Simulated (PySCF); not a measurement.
## NMR parameters of WS2F2

WS2F2, F2S2W, point group C2v.

Geometry:
| atom | x (Å) | y (Å) | z (Å) |
| --- | --- | --- | --- |
| W1 | -0.093 | 0.001 | -0.062 |
| S2 | -0.039 | -0.020 | 2.054 |
| S3 | 1.912 | 0.011 | -0.735 |
| F4 | -0.893 | 1.576 | -0.613 |
| F5 | -0.886 | -1.568 | -0.644 |

GIAO calculations in PySCF 2.14.0 with density-fitted response routines on the PBE0-D3(BJ)/def2-SVP structure: isolated species, scalar relativity only through the core potential, equivalent atoms averaged; basis pcSseg-1 (def2-TZVP on W).

Q: Give the isotropic shieldings (ppm) with PBE0, wB97X-D.

A: 
| atoms | environment | PBE0 | wB97X-D |
| --- | --- | --- | --- |
| S2/S3 | sulfur bonded to W | -587 | -641 |
| F4/F5 | fluorine bonded to W | 90.9 | 113.7 |
| HOMO–LUMO gap (eV) | – | 4.53 | 7.93 |

Q: And the chemical shifts, against references computed in the same way?

A: 
| atoms | nucleus, reference | PBE0 | wB97X-D |
| --- | --- | --- | --- |
| S2/S3 | 33S, CS2 | 1082 | 1135 |
| F4/F5 | 19F, CFCl3 | 86.4 | 73.5 |

Q: Which part of the shielding of S2/S3 depends on the functional?

A: Diamagnetic: PBE0 1058, wB97X-D 1059 ppm; paramagnetic: PBE0 -1645, wB97X-D -1700 ppm. The diamagnetic part, set mainly by inner electrons, hardly moves; the paramagnetic part goes with low-lying magnetically allowed excitations and carries the spread.

W is described by an effective core potential, so it has no shielding of its own here; spin–orbit effects on the atoms bonded to it, which can be large, are absent, and the values of these neighbours are rough. Unscaled 19F shifts against computed CFCl3 carry errors that often reach 10 to 50 ppm.

Wall-clock times with 5 atoms in the input: PBE0/pcSseg-1 W:def2-TZVP NMR shielding, 14 s; wB97X-D/pcSseg-1 W:def2-TZVP NMR shielding, 18 s. They ran on one thread (processor not recorded). The times give a sense of scale, and aren't a controlled comparison.
